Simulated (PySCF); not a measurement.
HFMg (SMILES [F][MgH]), singlet, at a GFN2-xTB geometry (such geometries of metal compounds can be far from the true shape).

PySCF was given this input:
```python
from pyscf import gto, scf, solvent

mol = gto.Mole()
mol.atom = '''
    Mg   -0.000000   -0.000000   -0.621154
    H    -0.000000   -0.000000   -2.149800
    F     0.000000    0.000000    1.067072
'''
mol.basis = 'def2-svpd'
mol.charge = 0
mol.spin = 0
mol.verbose = 4
mol.build()

mf = scf.RHF(mol)
mf = mf.PCM()
mf.with_solvent.method = 'COSMO'
mf.with_solvent.eps = 35.688
mf.kernel()
```

Question: What does this run give for the HOMO-LUMO gap, number of basis functions, HOMO energy, Mulliken (on the basis functions themselves) charges in atom order, total energy?

Answer: 
```json
{
  "HOMO-LUMO gap": "12.69 eV",
  "number_of_basis_functions": "52",
  "HOMO energy": "-11.31 eV",
  "Mulliken (on the basis functions themselves) charges in atom order": "Mg1 1.34, H2 -0.31, F3 -1.03",
  "total_energy": "-299.552931 Ha"
}
```
